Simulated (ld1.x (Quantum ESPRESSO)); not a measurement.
**iridium: ultrasoft pseudisation with PBE, fully relativistic reference atom.**

Input for ld1.x (Quantum ESPRESSO) 7.5:

```
&input
   title='Ir', zed=77., rel=2, dft='PBE', iswitch=3,
   config='[Xe] 4f14 5d7 6s1.5 6p0.5', rel_dist='average',
   nld=5, rlderiv=2.40, eminld=-6.0, emaxld=5.0, deld=0.02
 /
 &inputp
   pseudotype=3, tm=.true., lloc=-2, rcloc=1.50,
   nlcc=.false.,
   which_augfun='PSQ', rmatch_augfun=1.10,
   file_pseudopw='Ir.UPF', file_wfcaegen='ae.wfc', file_wfcncgen='nc.wfc', file_beta='beta', file_chi='chi', file_wfcusgen='us.wfc'
 /
6
6S  1  0   1.50   0.00  1.60  2.20  0.0
6S  1  0   0.00  -0.15  1.60  2.20  0.0
5P  2  1   6.00   0.00  1.50  1.85  0.0
6P  3  1   0.50   0.00  1.50  1.85  0.0
5D  3  2   7.00   0.00  0.95  1.30  0.0
5D  3  2   0.00   2.70  0.95  1.30  0.0
 &test
   configts(1)='5p6 5d7 6s1.5 6p0.5'
 /
```

Command:

```bash
ld1.x < Ir.in > Ir.out
```

Output (shortened: banner, matrices, multipoles, cross overlaps and the repeated all-electron block are left out):

```
[... start of the log left out ...]

     Fully relativistic calculation: |psi|^2

     Wfc 6S LC norm =  0.99993919 SC norm =  0.00005752 missing  0.00000329

     Wfc 5P LC norm =  0.99956186 SC norm =  0.00043811 missing  0.00000004

     Wfc 5P LC norm =  0.99962843 SC norm =  0.00037135 missing  0.00000022

     Wfc 6P LC norm =  0.99997150 SC norm =  0.00002807 missing  0.00000044

     Wfc 6P LC norm =  0.99997946 SC norm =  0.00001702 missing  0.00000351

     Wfc 5D LC norm =  0.99981091 SC norm =  0.00018904 missing  0.00000005

     Wfc 5D LC norm =  0.99982569 SC norm =  0.00017060 missing  0.00000371
      Wfc-us  6S rcutus= 2.184  Estimated cut-off energy=     8.97 Ry
      Wfc-us  6S rcutus= 2.184  Estimated cut-off energy=     9.41 Ry
      Wfc-us  5P rcutus= 1.833  Estimated cut-off energy=    26.01 Ry
      Wfc-us  5P rcutus= 1.833  Estimated cut-off energy=    25.53 Ry
      Wfc-us  6P rcutus= 1.833  Estimated cut-off energy=    48.45 Ry
      Wfc-us  6P rcutus= 1.833  Estimated cut-off energy=    46.97 Ry
      Wfc-us  5D rcutus= 1.292  Estimated cut-off energy=    66.49 Ry
      Wfc-us  5D rcutus= 1.292  Estimated cut-off energy=    66.19 Ry
      Wfc-us  5D rcutus= 1.292  Estimated cut-off energy=    73.67 Ry
      Wfc-us  5D rcutus= 1.292  Estimated cut-off energy=    72.68 Ry

     Q pseudized with Bessel functions
     Expected ecutrho=     335.7027 due to l1=  2   l2=  2

 %%%%%%%%%%%%%%%%%%%%%%%%%%%%%%%%%%%%%%%%%%%%%%%%%%%%%%%%%%%%%%%%%%%%%%%%%%%%%%
     Error in routine chargeps (1):
     negative rho
 %%%%%%%%%%%%%%%%%%%%%%%%%%%%%%%%%%%%%%%%%%%%%%%%%%%%%%%%%%%%%%%%%%%%%%%%%%%%%%

     stopping ...
```

The run stopped because the spherical valence density built from the smooth waves and the augmentation charge turned negative at some radius.

The run took about 0.24 s on one core of a shared server CPU.
